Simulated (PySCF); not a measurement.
C₂H₅S (SMILES C[CH]S), doublet, at a GFN2-xTB geometry.

Input for PySCF:
```python
from pyscf import gto, scf, dft

mol = gto.Mole()
mol.atom = '''
    C     1.53299942    0.71450865   -0.07982546
    C     0.06095953    0.70378944   -0.22714829
    S    -0.80517238   -0.73669354    0.18351772
    H    -2.02845725   -0.24935278   -0.03240556
    H    -0.41201640    1.36171374   -0.93464300
    H     1.87938030    1.72772034    0.12702719
    H     1.83695475    0.06093026    0.73566701
    H     2.04314293    0.37629641   -0.99008672
'''
mol.basis = 'sto-3g'
mol.spin = 1
mol.verbose = 4
mol.build()

mf = dft.UKS(mol)
mf.xc = 'blyp'
mf.kernel()
mf.analyze()
```

Task: Predict the number of basis functions from BLYP/STO-3G (PySCF).

Result: 24

Task: What dipole moment does BLYP/STO-3G give?

Result: 0.72 D

Task: What is the nuclear repulsion energy at this geometry?

Result: 100.2777 Eh

The dipole moment belongs to the state on which the SCF converged, which isn't shown to be the lowest. The nuclear repulsion depends only on the geometry, and the number of basis functions only on the atoms and the basis set.
